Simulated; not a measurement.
Q: Numerical settings for the lawrencium ion Lr+, [Rn] 5f14 7s2. Calculated with a radial shooting solver on a logarithmic mesh with Libxc functionals: Dirac Kohn-Sham, LDA (Slater exchange, Perdew-Wang correlation), spin-unpolarised, spherical densities, point nucleus. The defaults (mesh step 0.008 in ln r, mesh end at 40 bohr or more with all orbitals vanishing there, Anderson mixing 0.5 over 9 steps, residual threshold near 1e-9 with the energy settled to 1e-9 hartree or 1e-11 of itself, here a cap of 100 iterations) give E = -37766.922 hartree and 7s1/2 at -11.768 eV in 15 iterations. Run on one thread of a shared host, so times are rough (Arm Neoverse N1): 0.28 s of CPU time, 0.28 s wall, 15 iterations on 2686 mesh points. One setting is changed at a time: mesh step in ln r 0.08; mesh step in ln r 0.003; mesh step in ln r 0.02; mesh end (bohr) 5; mesh end (bohr) 20; residual threshold 0.1; residual threshold 0.001; mixing 0.01; linear mixing, mixing 0.2; linear mixing, mixing 0.05; mixing history 3; iteration cap 2. Which runs fail to converge, and which converge to a wrong energy?

A: Not converged within the cap: mesh step in ln r 0.08; linear mixing, mixing 0.05; iteration cap 2. Settings that end as converged yet miss the energy by more than 1 mhartree: mesh end (bohr) 5 (+0.114 hartree).
